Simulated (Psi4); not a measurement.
Psi4 was given this input:
```
memory 2 GB

molecule {
2 1
S    -0.89880885    0.02604772    0.48959929
S     0.89707958    0.07839641   -0.48718121
H    -1.52188329   -0.85435140   -0.30564322
H     1.54955162   -0.81675470    0.26695388
}

set {
  basis 3-21g
}

energy('mp2')
print_variables()
```

### Question
What does this run give for the nuclear repulsion energy, MP2 correlation energy, number of basis functions, total energy?

### Answer

```yaml
nuclear_repulsion_energy: 85.5656 Eh
MP2 correlation energy: -0.1887 Eh
number_of_basis_functions: 30
total_energy: -791.3696 Eh
```
